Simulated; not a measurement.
Cu I, 29 electrons, occupied as [Ar] 3d9.75 4s1 4d0.25 (fractional occupations, a model configuration). All-electron calculation, scalar-relativistic Kohn-Sham, LDA (Slater exchange, Perdew-Zunger correlation), spin-polarised, spherical densities, finite nucleus; open shells are filled with parallel spins first; Fermi nuclear charge, rms radius 3.8823 fm. Program: a radial shooting solver on a logarithmic mesh with Libxc functionals.

Radial electron density D(r) = 4 pi r^2 rho(r):

r (bohr),D(r) (e/bohr),spin D(r)
0.002413,1.203,0.000429
0.003404,2.226,0.000791
0.004764,3.967,0.00140
0.006666,6.853,0.00241
0.009329,11.33,0.00393
0.01316,17.79,0.00600
0.01841,25.38,0.00810
0.02577,32.25,0.00907
0.03635,35.28,0.00716
0.05086,32.62,0.00226
0.07117,28.35,-0.000403
0.09959,30.38,0.00927
0.1405,38.48,0.0317
0.1966,37.95,0.0466
0.2751,24.76,0.0698
0.388,17.78,0.168
0.543,22.01,0.254
0.7598,19.48,0.188
1.063,10.10,0.161
1.5,3.762,0.341
2.099,1.492,0.472
2.937,0.5953,0.347
4.143,0.1600,0.123
5.797,0.02172,0.0188
8.112,0.001977,0.00189
11.35,0.003291,0.00329
16.01,0.009906,0.00991
22.41,0.01500,0.0150
31.35,0.005913,0.00591
44.23,0.0003046,0.000305

D(r) has 4 maxima, at r = 0.0363, 0.165, 0.598, 21.7 bohr, and minima at 0.0783, 0.379, 8.79 bohr, inside which lie 2.10, 10.88, 28.75 electrons.

Timing: the run behind this needed 0.21 s (wall time) on one thread of AMD EPYC 7R43. The host was shared with other jobs, which can slow a run.
